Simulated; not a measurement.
Consider the substitution at a C–C bond: `[NH2][Zn][CH2]C=O` + H₂Se → `O=C[SeH]` + `[CH3][Zn][NH2]`.

Program: an electronic-structure code. Geometries: PBE0-D4/def2-TZVP. ΔE: electronic, gas phase. CBS: MP2 limit from def2 TZ/QZ plus the TZ coupled-cluster correction, frozen cores. DFT in def2-TZVPP. For Se outer-core shells are correlated without core-valence functions, which leaves a few kJ/mol of doubt a bond. Scalar relativity is left out up to krypton. One conformer a species, not always the lowest.

`[NH2][Zn][CH2]C=O`:

```xyz
10

N    -1.423    2.105    0.711
Zn   -0.406    0.623    0.470
C     0.639   -1.025    0.372
C     0.866   -1.352   -1.044
O     0.149   -2.041   -1.729
H    -0.968    3.003    0.790
H    -2.254    2.217    0.148
H     1.577   -0.846    0.904
H     0.046   -1.797    0.869
H     1.774   -0.886   -1.491
```

H₂Se:

Cartesian coordinates in Å:
```
Se 0.161 0.628 -0.219
H 0.922 -0.603 0.019
H -1.084 -0.025 0.201
```

`O=C[SeH]`:

Cartesian coordinates in Å:
```
O -0.394 -0.179 1.725
C 0.057 0.016 0.642
Se -0.912 -0.362 -0.980
H 1.065 0.428 0.458
H 0.183 0.096 -1.845
```

`[CH3][Zn][NH2]`:

```xyz
8

C    -0.429    0.463   -1.500
Zn    0.057   -0.069    0.287
N     0.414   -0.510    2.018
H    -1.331   -0.062   -1.827
H     0.369    0.237   -2.210
H    -0.632    1.535   -1.545
H     1.230   -0.121    2.467
H     0.321   -1.472    2.310
```

CCSD(T)/CBS gives +0.09 eV.

Task: Another level gave +0.14 eV. Which?
A. HF/def2-TZVPP
B. CCSD/def2-TZVPP
C. PBE0-D4/def2-TZVPP
D. r2SCAN-D4/def2-TZVPP

Result: B. CCSD/def2-TZVPP 0.14, PBE0-D4 0.07, r2SCAN-D4 -0.01, HF/def2-TZVPP 0.28 eV.

Largest T1 diagnostic among the species: 0.016.

From PBE to PBE0 (25 % exact exchange), in def2-TZVPP and without D4, ΔE moves by +0.12 eV. In def2-TZVPP, CCSD(T) changes the Hartree–Fock value by −0.18 eV (the triples alone add −0.04 eV) and MP2 changes it by −0.21 eV.

CCSD(T)/CBS has its own doubt, a few kJ/mol and more with outer-core shells, so smaller differences from it don't rank the levels.

Wall-clock times of runs on species here (3 to 10 atoms): PBE0-D4/def2-TZVPP single point (4 runs), 0.56 to 2.9 s each on 2 to 4 threads; r2SCAN-D4/def2-TZVPP single point (4 runs), 1.3 to 4.9 s each on 2 to 4 threads; PBE0-D4/def2-TZVP relaxation (4 runs), 3.7 to 46 s each on 2 to 4 threads; CCSD(T)/def2-TZVPP single point (2 runs), 1.4 to 36 s each on 2 threads; PBE0-D4/def2-TZVP vibrational analysis (3 runs), 4.5 to 69 s each on 2 to 4 threads. They ran on various AMD EPYC and Arm Neoverse processors. The hosts were shared, and the program was a development build.
